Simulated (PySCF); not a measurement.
Job file and geometry (Å, from GFN2-xTB) of an NMR shielding run on `InChI=1S/C4H10O2SSi2/c1-6-9-3-4(2-5)7-8/h3,9H2,1,8H3`, PySCF 2.14.0, density-fitted response routines, GIAO PBE0/pcSseg-1 NMR shielding, non-relativistic, gas phase; density fitting, a coarse starting grid and PySCF grid level 2 are the driver's defaults:

```
$ OMP_NUM_THREADS=1 python probes_run.py task.json out

{"job": {"kind": "nmr", "xc": "PBE0", "basis": "pcSseg-1"}, "charge": 0, "multiplicity": 1}
C     -1.916907    -1.246842    -1.090008
O     -1.093884    -0.428089    -0.311657
Si    -1.411917     1.076924     0.210729
C      0.166105     1.516230     1.175300
C      1.407521     1.238561     0.390522
C      1.819026     1.754074    -0.723986
O      2.269245     2.167680    -1.720302
S      2.598835     0.019363     0.962275
Si     1.697106    -1.802038     0.238828
H     -2.116005    -0.785648    -2.059722
H     -1.403057    -2.196891    -1.239695
H     -2.869939    -1.426210    -0.587723
H     -2.590906     1.100427     1.081771
H     -1.620536     1.987720    -0.919007
H      0.228024     0.950145     2.103358
H      0.130047     2.570650     1.452271
H      2.771203    -2.762648     0.445989
H      1.389234    -1.604530    -1.168525
H      0.537001    -2.119627     1.057920
```

Task: What does the program print?

Result: 
```
coarse grid: 17592 points
cycle   1  E = -1285.0392625947  dE =  1.192e+00  |g| = 8.853e-01  |ddm| = 4.145e+00
cycle   2  E = -1284.6602723809  dE =  3.790e-01  |g| = 1.684e+00  |ddm| = 2.094e+00
cycle   3  E = -1285.1721197962  dE = -5.118e-01  |g| = 2.574e-01  |ddm| = 1.503e+00
cycle   4  E = -1285.1845097508  dE = -1.239e-02  |g| = 1.095e-01  |ddm| = 3.084e-01
cycle   5  E = -1285.1869405508  dE = -2.431e-03  |g| = 1.974e-02  |ddm| = 1.146e-01
cycle   6  E = -1285.1870279623  dE = -8.741e-05  |g| = 5.475e-03  |ddm| = 2.857e-02
cycle   7  E = -1285.1870342099  dE = -6.248e-06  |g| = 1.446e-03  |ddm| = 6.058e-03
final grid: 156568 points
cycle   8  E = -1285.2626070534  dE = -8.382e-06  |g| = 1.554e-02  |ddm| = 3.214e-02
cycle   9  E = -1285.2624776981  dE =  1.294e-04  |g| = 3.003e-02  |ddm| = 3.444e-02
cycle  10  E = -1285.2626496496  dE = -1.720e-04  |g| = 4.285e-03  |ddm| = 2.487e-02
cycle  11  E = -1285.2626533584  dE = -3.709e-06  |g| = 4.841e-04  |ddm| = 3.432e-03
cycle  12  E = -1285.2626533982  dE = -3.981e-08  |g| = 1.560e-04  |ddm| = 5.910e-04
cycle  13  E = -1285.2626534033  dE = -5.125e-09  |g| = 3.036e-05  |ddm| = 1.911e-04
cycle  14  E = -1285.2626534035  dE = -2.055e-10  |g| = 1.293e-05  |ddm| = 6.142e-05
converged SCF energy = -1285.2626534035

GIAO shielding tensors (ppm)
atom      isotropic    diamagn.    paramagn.     s11        s22        s33       span
  0 C      134.084     240.321    -106.237    105.811    110.945    185.495     79.684
  1 O      334.124     402.682     -68.558    281.082    352.048    369.243     88.161
  2 Si     370.290     881.667    -511.378    327.255    350.095    433.519    106.264
  3 C      171.335     251.065     -79.730    152.495    172.114    189.395     36.900
  4 C      161.679     263.147    -101.468    141.932    158.253    184.853     42.920
  5 C      -10.991     263.021    -274.012    -94.966    -51.475    113.468    208.434
  6 O      -32.164     402.510    -434.674   -166.878    -74.895    145.280    312.159
  7 S      604.726    1056.603    -451.877    396.125    564.638    853.415    457.290
  8 Si     399.038     879.407    -480.369    354.837    398.495    443.782     88.945
  9 H       28.078      28.478      -0.400     23.882     25.470     34.882     11.000
 10 H       27.872      29.244      -1.372     23.205     26.705     33.705     10.499
 11 H       28.037      27.626       0.412     23.654     25.415     35.043     11.389
 12 H       26.811      29.832      -3.021     23.594     24.398     32.443      8.849
 13 H       26.996      30.897      -3.900     23.764     24.914     32.311      8.546
 14 H       30.406      31.646      -1.240     25.693     29.539     35.986     10.293
 15 H       29.555      29.322       0.234     23.666     27.712     37.289     13.623
 16 H       27.178      28.756      -1.578     23.226     24.859     33.448     10.222
 17 H       27.178      31.041      -3.863     24.714     25.672     31.148      6.434
 18 H       26.971      30.635      -3.664     23.968     26.104     30.841      6.873
```

Task: Turn these shieldings into chemical shifts. Referencing at the same level of theory: $^{13}$C (σref 186.93) and $^{29}$Si (σref 349.16) and $^{1}$H (σref 31.72) against TMS; H2O for $^{17}$O (σref 336.08); $^{33}$S (σref 503.73) vs CS2.

Result: Averaging equivalent atoms: C 5: 197.9; C 0: 52.8; C 4: 25.2; C 3: 15.6; O 6: 368.2; O 1: 2.0; Si 2: -21.1; Si 8: -49.9; S 7: -101; H 12/13: 4.81; H 16/17/18: 4.61; H 9/10/11: 3.72; H 14/15: 1.74 ppm. Unscaled 17O shifts of doubly bonded oxygen tend to come out too high, by tens of ppm or more. Experimental scales use liquid or dissolved standards, which lie at an offset from isolated H2O (liquid H2O: subtract about 36 ppm).

Size and cost of the density-fitted run: 224 basis functions, 100 s wall time on 1 thread of an Arm Neoverse N1, shared host; peak memory 1.1 GiB.
